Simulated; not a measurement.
Task: Coulomb parameter of the 4f shell of the thulium ion Tm2+ in the model configuration [Xe] 4f12 6p1, as a second difference U = [E(n + 0.5) + E(n - 0.5) - 2 E(n)] / (0.5)^2 with all orbitals relaxed. "Bare": the charge of the atom changes with n. "Screened": the 6p shell takes up the change at fixed total charge, which measures U(4f,4f) + U(6p,6p) - 2 U(4f,6p). Method: scalar-relativistic Kohn-Sham, PBE, spin-unpolarised, spherical densities, finite nucleus; Fermi nuclear charge, rms radius 5.2256 fm; computed with a radial shooting solver on a logarithmic mesh with Libxc functionals. Estimate both.

Result: U(bare) = 18.452 eV, U(screened by 6p) = 9.104 eV, against the Slater integral F0(4f,4f) = 33.911 eV with frozen orbitals.

Run times: 5 timed runs behind this took 0.13 to 0.14 s of wall time each (median 0.13 s), on one thread (processor not recorded).
